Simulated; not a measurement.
Consider the cleavage of the B–Si bond: `B[Si](O)(F)F` + `C[SiH2]N` → `BN[SiH2]C` + `O[SiH](F)F`.

Calculated with an electronic-structure code (gas phase, PBE0-D4/def2-TZVP geometries, no zero-point term in ΔE). CBS: MP2 limit from def2 TZ/QZ plus the TZ coupled-cluster correction, frozen cores. This one scheme is used for every species. DFT in def2-TZVPP. B3LYP here is the variant with VWN-RPA as its local correlation; programs differ in this. Each species was taken in one conformer, which may not be the lowest.

| level | ΔE (eV) |
| --- | --- |
| B3LYP-D4 | -1.79 |
| BHLYP-D4 | -1.80 |
| ωB97M-V | -1.81 |
| revPBE | -1.69 |
| r2SCAN | -1.80 |
| B3LYP | -1.79 |
| CCSD(T)/def2-SVP | -1.99 |
| HF/def2-TZVPP | -1.76 |

(1) What does CCSD(T)/CBS give? (An estimate is asked.)

(2) What do rigid-rotor, harmonic-oscillator terms from PBE0-D4/def2-TZVP frequencies (298.15 K, 1 bar) make of the CCSD(T)/CBS value? (Estimate.)

Largest T1 diagnostic among the species: 0.012.

## Answers

(1) The program gave: -1.79 eV. The listed levels differ from it by 0.00, -0.01, -0.02, 0.10, -0.01, 0.00, -0.20, 0.03 eV.

(2) The calculation gave: ΔZPE = +0.05 eV, ΔH = -1.77 eV, ΔS = -17 J/(mol·K), ΔG = -1.72 eV. Modes under 50 cm⁻¹ make the entropy rough.

At CCSD(T), def2-SVP lies −0.20 eV from the extrapolated value and def2-TZVPP −0.03 eV. Leaving LDA and LC-ωPBE aside and taking each functional with its dispersion term where it has one, the values, not all of them listed here, spread over 0.11 eV, from B2PLYP to revPBE-D4. LDA lies −0.13 eV from PBE without D4.

CCSD(T)/CBS has its own doubt, a few kJ/mol and more with outer-core shells, so smaller differences from it don't rank the levels.

Wall-clock times of runs on species here (6 to 12 atoms): revPBE-D4/def2-TZVPP single point (4 runs), 1.4 to 4.3 s each; PBE0-D4/def2-TZVPP single point (4 runs), 2.1 to 5 s each; CCSD(T)/def2-SVP single point (4 runs), 1.6 to 7.5 s each; B97M-V/def2-TZVPP single point (4 runs), 4.9 to 14 s each; PBE0-D4/def2-TZVP relaxation (4 runs), 17 to 37 s each; PBE0-D4/def2-TZVP vibrational analysis (4 runs), 49 s to 3.8 min each. They ran on 2 threads of Arm Neoverse V2 (where recorded). Some hosts were shared, and the program was a development build.
